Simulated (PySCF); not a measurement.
In(H)(Cl)2(NH3) (Cl2H4InN), SMILES N.[Cl][InH][Cl] (of its parts, which are bonded in the computed structure), neutral, multiplicity 1.

Geometry optimised at B3LYP-D3(BJ)/def2-SVP. The structure was generated by enumeration; whether it is a known compound was not checked. The def2 effective core potentials stand for the cores of In; spin–orbit coupling is left out.

Two levels are set side by side: PBE/def2-TZVP (PySCF) and PBE0/def2-TZVP (PySCF). Same geometry, gas phase. Differences are taken from unrounded values.

| quantity | PBE |
|---|---|
| orbital gap (eV) | 5.01 |
| highest occupied level (eV) | -6.84 |
| lowest empty level (eV) | -1.83 |
| dipole moment (D) | 5.69 |
| mean polarisability (bohr³) | 74.2 |

### Question
These are the PBE values. What does PBE0 give? (Estimate from the structure and the level; the computed values follow.)

### Answer

```tsv
quantity	PBE0	PBE minus PBE0
orbital gap (eV)	7.29	-2.28
highest occupied level (eV)	-8.22	1.38
lowest empty level (eV)	-0.93	-0.90
dipole moment (D)	5.80	-0.12
mean polarisability (bohr³)	70.6	3.6
```

Without exact exchange PBE keeps part of each electron's self-repulsion, which lifts occupied levels and narrows the gap. PBE's more diffuse valence density responds more strongly to a field. Differences between two approximate levels are no errors against the true value.

Rough cost on one machine, each run with all the roots and properties that it gave: PBE0 against PBE within a factor of 2.
